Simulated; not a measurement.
All-electron atom: Rg in [Rn] 5f14 6d10 7s1 (a chosen configuration; the ground configuration is not known).

All-electron calculation, non-relativistic Kohn-Sham, PBE, spin-polarised, spherical densities, point nucleus; open shells are filled with parallel spins first (spin-orbit coupling, left out, can overturn this in heavy ions); relativity is left out, which matters for an element this heavy. Program: a radial shooting solver on a logarithmic mesh with Libxc functionals.

Energy parts (eV):
total: -1090675.16
kinetic: 1090494.56
electron-nucleus: -2585986.17
Hartree: 420931.00
exchange-correlation: -16114.56

Orbitals (lengths in bohr, moments of r in powers of bohr; <r^-3> diverges for s and p1/2; r(90%) holds 90 % of the orbital's charge):
orbital  occ.  eigenvalue (eV)  r(90%)  <r^-3>
1s up       1        -148347.8  0.0242       -
1s down     1        -148347.8  0.0242       -
2s down     1        -26730.26  0.0865       -
2s up       1        -26730.26  0.0865       -
2p up       3        -26021.35  0.0766   50540
2p down     3        -26021.35  0.0766   50540
3s up       1        -7173.838   0.202       -
3s down     1        -7173.836   0.202       -
3p up       3        -6812.331   0.194   11900
3p down     3        -6812.329   0.194   11900
3d up       5        -6136.390   0.173    2210
3d down     5        -6136.390   0.173    2210
4s up       1        -2006.754   0.406       -
4s down     1        -2006.750   0.406       -
4p up       3        -1828.899   0.406    3364
4p down     3        -1828.896   0.406    3364
4d up       5        -1494.474   0.403   587.8
4d down     5        -1494.471   0.403   587.8
4f up       7        -1023.190   0.383   166.4
4f down     7        -1023.188   0.383   166.4
5s up       1        -480.6186   0.787       -
5s down     1        -480.6137   0.787       -
5p up       3        -403.1074   0.812   939.8
5p down     3        -403.1018   0.812   939.8
5d up       5        -262.3376   0.873   146.7
5d down     5        -262.3306   0.873   146.7
5f up       7         -82.9418    1.05   30.99
5f down     7         -82.9329    1.05   30.99
6s up       1         -71.4841    1.68       -
6s down     1         -71.4810    1.68       -
6p up       3         -46.4745    1.86   174.0
6p down     3         -46.4571    1.86   174.2
6d up       5          -8.6642    2.74   15.51
6d down     5          -8.4882    2.70   15.81
7s up       1          -4.0090    5.51       -
7s down     0          -3.3560    5.45       -

The highest occupied level is 7s up at -4.009 eV. The density falls to 0.001 e/bohr^3 at r = 4.55 bohr. The spin density at the nucleus is 15.70 e/bohr^3 (1s 0.03, 2s 0.01, 3s 0.01, 4s 0.00, 5s -0.01, 6s -0.04, 7s 15.70). Summed over all electrons, <r^2> = 85.01 bohr^2, which gives a Langevin (diamagnetic) susceptibility term of -67.3 x 10^-6 cm^3/mol.

Cost: the run behind this needed 0.33 s (wall time) on one thread (processor not recorded).
